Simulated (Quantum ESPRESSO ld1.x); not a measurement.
Q: The mean radii <r> (bohr) of the occupied orbitals of an atom or ion are listed with their occupations. Calculated with ld1.x of Quantum ESPRESSO 7.5: Dirac Kohn-Sham, PBE, spin-unpolarised, spherical densities, point nucleus.

| orbital | occ. | <r> |
|---|---|---|
| 1s1/2 | 2 | 0.01216 |
| 2s1/2 | 2 | 0.05020 |
| 2p1/2 | 2 | 0.04023 |
| 2p3/2 | 4 | 0.05148 |
| 3s1/2 | 2 | 0.1313 |
| 3p1/2 | 2 | 0.1228 |
| 3p3/2 | 4 | 0.1430 |
| 3d3/2 | 4 | 0.1227 |
| 3d5/2 | 6 | 0.1285 |
| 4s1/2 | 2 | 0.2835 |
| 4p1/2 | 2 | 0.2808 |
| 4p3/2 | 4 | 0.3193 |
| 4d3/2 | 4 | 0.3133 |
| 4d5/2 | 6 | 0.3243 |
| 4f5/2 | 6 | 0.3076 |
| 4f7/2 | 8 | 0.3129 |
| 5s1/2 | 2 | 0.5779 |
| 5p1/2 | 2 | 0.5962 |
| 5p3/2 | 4 | 0.6772 |
| 5d3/2 | 4 | 0.7418 |
| 5d5/2 | 6 | 0.7694 |
| 6s1/2 | 2 | 1.265 |
| 6p1/2 | 2 | 1.400 |
| 6p3/2 | 4 | 1.644 |
| 5f5/2 | 6 | 1.081 |
| 5f7/2 | 4 | 1.113 |

Name the element and its charge. Open shells, if any, fill j = l - 1/2 first.

A: Z = 99, einsteinium, charge +3: Es3+ in [Rn] 5f10. The 1s radius gives Z: for a bare nucleus <r> = (2 gamma + 1)/(2Z) with gamma = sqrt(1 - (Z/c)^2), 0.01203 bohr for Z = 99, and screening makes it slightly larger (0.01216 here). The occupations add up to 96, and the charge is Z minus that.

The run behind this took 0.91 s of wall time on one thread of Intel Xeon at 2.6 GHz. The host was shared with other jobs, which can slow a run.
